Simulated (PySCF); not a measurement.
Isomers of C2H12Si3. Theory: PBE0-D3(BJ)/def2-SVP geometry optimisation, gas phase in PySCF 2.14.0. One conformer each; no zero-point energy, no entropy. No frequencies were run at this level. Point groups hold within 0.08 Å.

Question: Order them by energy at this level, lowest first, and give relative energies in kcal/mol.
A. `[CH3:1][SiH2:2][CH:3]([SiH3:4])[SiH3:5]` with C1–Si2–C3–Si4 -65°
B. Si(SiH3)2Me2 (`C[Si](C)([SiH3])[SiH3]`)
C. `[SiH3:1][CH2:2][CH:3]([SiH3:4])[SiH3:5]` with Si1–C2–C3–Si4 68°

Answer: B (0.0), A (2.3), C (19.7).

Neighbours under 2.5 kcal/mol apart (C[Si](C)([SiH3])[SiH3] and C[SiH2]C([SiH3])[SiH3]) can change places with a better method, another conformer or zero-point energy.

| SMILES | E (Eh) | E rel (kcal/mol) | dipole (D) | point group | A, B, C (MHz) |
| --- | --- | --- | --- | --- | --- |
| C[Si](C)([SiH3])[SiH3] | -951.13160 | 0.0 | 1.36 | – | 2185, 1557, 1319 |
| C[SiH2]C([SiH3])[SiH3] | -951.12798 | 2.3 | 1.27 | C1 | 2694, 1596, 1088 |
| [SiH3]CC([SiH3])[SiH3] | -951.10013 | 19.7 | 0.51 | C1 | 2966, 1338, 982.3 |

Q: How do the relative energies change in single points at PBE0/pcSseg-1 (no added dispersion term) on the same geometries?

A: 
```csv
SMILES,PBE0-D3(BJ)/def2-SVP (kcal/mol),PBE0/pcSseg-1 (kcal/mol),shift
C[Si](C)([SiH3])[SiH3],0.0,0.0,0.0
C[SiH2]C([SiH3])[SiH3],2.3,3.4,+1.1
[SiH3]CC([SiH3])[SiH3],19.7,21.6,+1.9
```

Each column counts from its own lowest isomer. The order is unchanged; the largest shift is 1.9 kcal/mol.

Q: As an exercise, what shares would exp(−E/RT) give at 2000 K from these electronic energies alone (no entropy, no degeneracies)?

A: RT = 3.974 kcal/mol: C[Si](C)([SiH3])[SiH3] 63.6 %, C[SiH2]C([SiH3])[SiH3] 35.9 %, [SiH3]CC([SiH3])[SiH3] 0.4 %.

Wall time of the runs with 17 atoms in the input: PBE0/pcSseg-1 NMR shielding (3 runs), 18 to 27 s each; PBE0-D3(BJ)/def2-SVP geometry optimisation (3 runs), 42 to 77 s each. They ran on one thread of Arm Neoverse V1 or Arm Neoverse V2. The times give a sense of scale, and aren't a controlled comparison. The hosts were shared with other jobs.
